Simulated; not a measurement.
Relaxation of CH6GaNSSi (11 atoms, charge 0, multiplicity 1), to a largest force component of 0.02 eV/Å in at most 50 steps.

Theory: RKS LDA/def2-SVP.

```xyz
11
Properties=species:S:1:pos:R:3
Ga -0.519 0.269 1.890
N -0.003 0.106 0.127
C 0.047 -1.230 -0.455
S 0.512 -0.857 -2.178
Si 0.431 1.079 -1.243
H -0.549 1.670 2.558
H -0.900 -1.057 2.614
H -0.918 -1.749 -0.434
H 0.810 -1.871 0.002
H 1.739 1.719 -1.130
H -0.649 1.922 -1.748
```

Question: Where does it end, and by what steps?

Answer: It converged. After 6 steps the energy has fallen by 0.165 eV; H6 moved furthest, 0.30 Å.

```tsv
step	energy less start (eV)	largest force component (eV/Å)	accepted
0	0.0000	1.379	yes
1	-0.1331	0.369	yes
2	-0.1504	0.174	yes
3	-0.1627	0.085	yes
4	-0.1613	0.232	no
5	-0.1648	0.044	yes
6	-0.1654	0.016	yes
```

```xyz
11
Properties=species:S:1:pos:R:3
Ga -0.511 0.293 1.901
N -0.046 -0.020 0.170
C 0.040 -1.301 -0.508
S 0.551 -0.826 -2.233
Si 0.408 1.028 -1.160
H -0.502 1.804 2.293
H -0.861 -0.952 2.775
H -0.929 -1.850 -0.554
H 0.808 -1.985 -0.078
H 1.689 1.807 -0.980
H -0.648 2.003 -1.624
```

Run time: 16 s on 2 threads of Arm Neoverse V2 (shared host), peak memory 0.18 GiB.
